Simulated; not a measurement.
Rn75+, configuration [Ne] 3s1 (the NIST ground configuration). Method: Dirac Kohn-Sham, LB94 model potential, spin-unpolarised, spherical densities, finite nucleus; Fermi nuclear charge, rms radius 5.6915 fm; computed with a radial shooting solver on a logarithmic mesh with Libxc functionals. Some entries of the table are withheld. Estimate them.

| orbital | occ. | eigenvalue (hartree) | <r> (bohr) | r(max) (bohr) |
|---|---|---|---|---|
| 1s1/2 | 2 | -3896.989 | 0.01501 | 0.009117 |
| 2s1/2 | 2 | -916.6868 | 0.06164 | 0.05326 |
| 2p1/2 | 2 | -896.2903 | (1) | (2) |
| 2p3/2 | 4 | -791.3984 | (3) | (4) |
| 3s1/2 | 1 | -379.4401 | 0.1490 | 0.1427 |
| 3p1/2 | 0 | -372.6685 | 0.1386 | 0.1313 |
| 3p3/2 | 0 | -343.3453 | 0.1520 | 0.1453 |
| 4s1/2 | 0 | -205.4624 | 0.2760 | 0.2811 |

Answer. 
(1) 2p1/2 <r> (bohr): 0.05019
(2) 2p1/2 r(max) (bohr): 0.03847
(3) 2p3/2 <r> (bohr): 0.05928
(4) 2p3/2 r(max) (bohr): 0.04655

The calculation behind this took 0.06 s of wall time on one thread (processor not recorded).
